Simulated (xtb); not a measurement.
Al2Br2Cl4, singlet, geometry from GFN2-xTB (such geometries of metal compounds can be far from the true shape).

Here is a job for xtb.
```
$ xtb mol.xyz --gfn 1 --json

# file mol.xyz
8

Al     1.71715213     0.00333849    -0.11548338
Al    -1.68837501    -0.00361759     0.12500865
Br    -0.02291585     1.78139618    -0.45752693
Cl     2.08897660     0.00004350     1.87081272
Cl     2.81622403     0.01114722    -1.80459514
Br    -0.01360795    -1.78373263    -0.45021681
Cl    -1.77749826     0.00983099     2.14378603
Cl    -3.01360150    -0.01850979    -1.39326023
```

Question: What is the computed HOMO-LUMO gap (GFN1-xTB in xtb 6.7.1)?

Answer: 4.81 eV

Question: What is the computed partial charges in atom order (GFN1-xTB)?

Answer: Al1 0.34, Al2 0.34, Br3 -0.07, Cl4 -0.14, Cl5 -0.13, Br6 -0.07, Cl7 -0.14, Cl8 -0.13

Question: What is the computed dipole moment (GFN1-xTB)?

Answer: 0.17 D
